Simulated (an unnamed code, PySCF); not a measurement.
C₃H₁₀InNO₂, singlet, geometry from GFN2-xTB (such geometries of metal compounds can be far from the true shape) (all electrons, no relativity). Base run: PySCF with CASSCF(6,6)/STO-3G.

The PySCF input:
```python
from pyscf import gto, scf, mcscf
import numpy

mol = gto.M(
    atom='''
In   -0.23354438    0.13981651    0.16615676
O    -2.01454957    0.03872926   -0.75891898
C    -2.76916620    1.19102160   -1.01294204
H    -2.18889129    1.97320073   -1.51631990
H    -3.58437554    0.88861861   -1.67808087
H    -3.20777089    1.60903775   -0.09829342
O     0.68343374   -1.60298683    0.58030673
C     2.07769694   -1.63630692    0.54559731
C     2.65523697   -1.24385635   -0.80853619
H     2.51616815   -0.99963284    1.32979392
H     2.34782821   -2.67706289    0.77342923
H     2.40667412   -0.19641746   -1.01110595
H     3.73625403   -1.36542889   -0.81387270
H     2.21572753   -1.86456969   -1.58759022
N     0.68720504    1.97660164    0.50199628
H     1.27173062    1.91115262    1.32913845
H    -0.01378495    2.68279213    0.70142986
''',
    basis='sto-3g',
    verbose=4,
)

mf = scf.RHF(mol)
mf.kernel()
mc = mcscf.CASSCF(mf, 6, 6)
mc.fix_spin_(ss=0.0)
mc.kernel()
occ = numpy.linalg.eigvalsh(mc.fcisolver.make_rdm1(mc.ci, mc.ncas, mc.nelecas))[::-1]
ss = mc.fcisolver.spin_square(mc.ci, mc.ncas, mc.nelecas)[0]
print('natural occupations', occ.round(4), ' <S^2>', round(ss, 4))
```

Programs used: unnamed code, PySCF; a row that names a program was run with it.

Variants of this job, named by their change:

| change | ΔE vs base (kcal/mol) | natural occupations | <S^2> of the state |
|---|---|---|---|
| base | 0.000 | 1.97 1.97 1.96 0.04 0.03 0.02 | 0.00 |
| orbitals = fixed (CASCI) | 30.97 | 2.00 1.99 1.99 0.01 0.01 0.00 | 0.00 |
| code = unnamed; correction = SC-NEVPT2, all electrons | -164.1 | - | - |
| correction = SC-NEVPT2 | -164.2 | 1.97 1.97 1.96 0.04 0.03 0.02 | 0.00 |
| active space = 10 electrons, 8 orbitals | 4.39 | 2.00 1.99 1.98 1.96 1.96 0.05 0.03 0.03 | 0.00 |
| active space = 4 electrons, 4 orbitals | 18.67 | 1.98 1.96 0.04 0.02 | 0.00 |
| orbitals = fixed (CASCI); correction = SC-NEVPT2 | -160.7 | 2.00 1.99 1.99 0.01 0.01 0.00 | 0.00 |
| conv_tol = 1e-5 | 0.162 | 1.97 1.97 1.96 0.04 0.03 0.02 | 0.00 |
| state_average = 2 states | 15.59 | - | - |
| start = MP2 natural orbitals | 0.152 | 1.97 1.97 1.96 0.04 0.03 0.02 | 0.00 |
| active space = 8 electrons, 6 orbitals | 8.27 | 2.00 2.00 1.97 1.97 0.03 0.03 | 0.00 |

Active orbitals are taken around the Fermi level unless the row says otherwise; CASSCF can end in different local minima, and two programs can end on different orbitals. State-averaged rows give the lowest state.
